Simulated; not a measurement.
System: Be2 (charge 0, singlet). SMILES: [Be].[Be]
Structure (B3LYP-D3(BJ)/def2-TZVP minimum search):
```
Be
Be 1 2.6200
```
Charge 0, spin multiplicity 1.

Quantity: enthalpy of formation at 298 K, in kcal/mol. Terms: no spin-orbit coupling; six Cartesian d functions in 6-31G* and its kin unless marked 5d; 6-311+G** with 5d; non-relativistic; LANL2DZ all-electron up to Ne. Ab initio and DFT rows: single points at B3LYP-D3(BJ) geometries, with unscaled harmonic terms from B3LYP/6-31G* at its own minima, enthalpies of formation by atomisation with measured atoms.

```csv
level,program,enthalpy of formation at 298 K (kcal/mol)
PBE/STO-3G,unnamed code,138.3
PBE/3-21G,unnamed code,146.0
PBE/LANL2DZ,unnamed code,146.2
PBE/6-31G*,unnamed code,145.0
PBE/def2-SVP,unnamed code,145.1
PBE/6-311+G**,unnamed code,145.6
PBE/def2-TZVPD,unnamed code,145.7
```

No value to compare with is used here. The 6 habitual levels span 138.3 (PBE/STO-3G) to 146.2 kcal/mol (PBE/LANL2DZ); PBE/def2-TZVPD gives 145.7.

The sets are all those run for this method; left out are runs that failed, that the program found above a lower state of the same kind, or whose <S^2> lies over 0.5 above the pure value.
